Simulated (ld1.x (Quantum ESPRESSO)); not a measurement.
## Configuration tests for Fr (TM)

francium, norm-conserving Troullier–Martins (Kleinman–Bylander form), made with ld1.x (Quantum ESPRESSO) 7.5 (revPBE, scalar-relativistic). Core [Xe] 4f14 5d10 6s2, reference 6p6 7s1 7p0. Waves: 7s (bound): rc 3.40 bohr; 6p (bound): rc 3.15 bohr; 6d channel at 0.1 Ry: rc 3.30 bohr. Local part: all-electron potential smoothed inside 2.50 bohr (lloc = -1). Core correction: Bessel-smoothed model core inside 3.00 bohr.

Energies are relative to the spin-unpolarised reference configuration 6p6 7s1 7p0; without spin polarisation the order of configurations can differ from experiment.

```csv
valence configuration,charge,ΔE all-electron (eV),error AE − PS (meV)
6p6 7s0 7p1,0,1.533,+8.3
6p5 7s1 7p0,+1,16.255,-26
```

What are ΔE and the potential's error for 6p6 7s0.5 7p0?

ΔE = 1.488 eV all-electron; the error (AE − PS) is +0.1 meV.

What are ΔE and the potential's error for 6p6 7s0 7p0?

ΔE = 3.960 eV all-electron; the error (AE − PS) is -2.2 meV.

Levels in the configuration 6p5 7s1 7p0:

```csv
level,all-electron (eV),pseudo (eV)
6p,-20.534,-20.543
7s,-7.359,-7.317
```

Note: ghost state, extra bound levels that the all-electron valence spectrum of the same l lacks: s at -36.8 eV. A true bound ghost makes a file unfit for plane-wave use.

The calculation behind this needed 1.1 s on one thread (processor not recorded).
